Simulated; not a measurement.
Start from `C[O][In]([CH3])[O]C` and change one atom or group to get `C[O][InH][O]C`.

PBE0-D4/def2-TZVP geometries, multiplicity 1. Each molecule was computed in one conformer, which needn't be the lowest.

Elements past krypton have def2 core potentials.

```
                                      property  `C[O][In]([CH3])[O]C`
            HOMO energy (PBE0/def2-TZVPP) / eV                  -7.15
size of the dipole moment (PBE/def2-TZVPP) / D                   0.87
           HOMO energy (B3LYP/def2-TZVPP) / eV                  -6.92
         HOMO energy (ωB97M-V/def2-TZVPP) / eV                  -9.50
         HOMO–LUMO gap (B3LYP/def2-TZVPP) / eV                   5.65
       HOMO–LUMO gap (ωB97M-V/def2-TZVPP) / eV                  10.07
```

(1) What does the change do to each property? (Best estimate.)

Results:

(1) The calculation gave: 
| property | `C[O][InH][O]C` | shift |
| --- | --- | --- |
| HOMO energy (PBE0/def2-TZVPP) / eV | -7.29 | -0.14 |
| size of the dipole moment (PBE/def2-TZVPP) / D | 1.60 | 0.73 |
| HOMO energy (B3LYP/def2-TZVPP) / eV | -7.06 | -0.14 |
| HOMO energy (ωB97M-V/def2-TZVPP) / eV | -9.68 | -0.18 |
| HOMO–LUMO gap (B3LYP/def2-TZVPP) / eV | 5.67 | 0.02 |
| HOMO–LUMO gap (ωB97M-V/def2-TZVPP) / eV | 9.91 | -0.16 |

Dipoles are sizes alone; their direction can turn.

B3LYP here is the variant with VWN-RPA as its local correlation; programs differ in this.

Positive LUMOs are unbound, so they and the gaps depend on the basis.

Wall times of runs on species here (12 to 15 atoms): PBE0-D4/def2-TZVPP single point (2 runs), 3.5 to 4.5 s each on 2 to 4 threads, plus one NVIDIA H100 GPU for one of the runs; PBE0-D4/def2-TZVP vibrational analysis (2 runs), 3.9 to 5.5 min each on 2 to 4 threads, plus one NVIDIA H100 GPU for one of the runs. They ran on AMD EPYC 7R13 or Arm Neoverse V1. The hosts and some GPUs were shared with other jobs. The program was a development build.
